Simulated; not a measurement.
Fm0.7+, configuration [Ar] 3d9.3 4s2 4p6 4d10 4f14 5s2 5p6 5d10 5f12 6s2 6p6 7s2 (fractional occupations, a model configuration).

Calculated with a radial shooting solver on a logarithmic mesh with Libxc functionals: Dirac Kohn-Sham, PBE, spin-unpolarised, spherical densities, finite nucleus; open shells are shared between the two j in proportion to 2j + 1; Fermi nuclear charge, rms radius 5.89 fm (estimated from 0.836 A^(1/3) + 0.57 fm).

Energy parts (eV):
part                       energy
total                  -945969.93
kinetic                1218432.41
electron-nucleus      -2495468.46
Hartree                 346225.48
exchange-correlation    -15159.36

Orbitals (lengths in bohr, moments of r in powers of bohr; r(max) is where P^2 peaks):
orbital     occ.  eigenvalue (eV)    r(max)   <1/r>
1s1/2          2        -142238.5  0.006922   143.4
2s1/2          2        -27525.67   0.04254   37.03
2p1/2          2        -26667.19   0.02952   37.10
2p3/2          4        -20819.24   0.03954   25.12
3s1/2          2        -7170.734    0.1206   13.36
3p1/2          2        -6771.104    0.1109   13.29
3p3/2          4        -5387.295    0.1305   10.10
3d3/2       3.72        -4760.686   0.09958   10.01
3d5/2       5.58        -4493.999    0.1046   9.425
4s1/2          2        -1926.245    0.2667   5.748
4p1/2          2        -1738.606    0.2616   5.647
4p3/2          4        -1360.473    0.2985   4.552
4d3/2          4        -1064.050    0.2846   4.385
4d5/2          6        -996.5116    0.2948   4.179
4f5/2          6        -605.3240    0.2448   3.955
4f7/2          8        -586.1820    0.2492   3.877
5s1/2          2        -448.8457    0.5411   2.617
5p1/2          2        -370.5718    0.5513   2.508
5p3/2          4        -271.9949    0.6245   2.086
5d3/2          4        -156.9953    0.6588   1.871
5d5/2          6        -142.2802    0.6816   1.787
6s1/2          2         -68.0058     1.133   1.088
6p1/2          2         -44.4893     1.224  0.9671
6p3/2          4         -29.1971     1.438  0.7810
5f5/2    5.14286         -15.6479    0.7975   1.283
5f7/2    6.85714         -13.4734    0.8143   1.243
7s1/2          2          -8.7843     2.974  0.3647

The highest occupied level is 7s1/2 at -8.784 eV. The electron density at the nucleus is 1.218e+07 e/bohr^3. The density falls to 0.001 e/bohr^3 at r = 4.76 bohr. Summed over all electrons, <r^2> = 76.59 bohr^2, which gives a Langevin (diamagnetic) susceptibility term of -60.7 x 10^-6 cm^3/mol.

The run behind this took 0.22 s of wall time on one thread (processor not recorded).
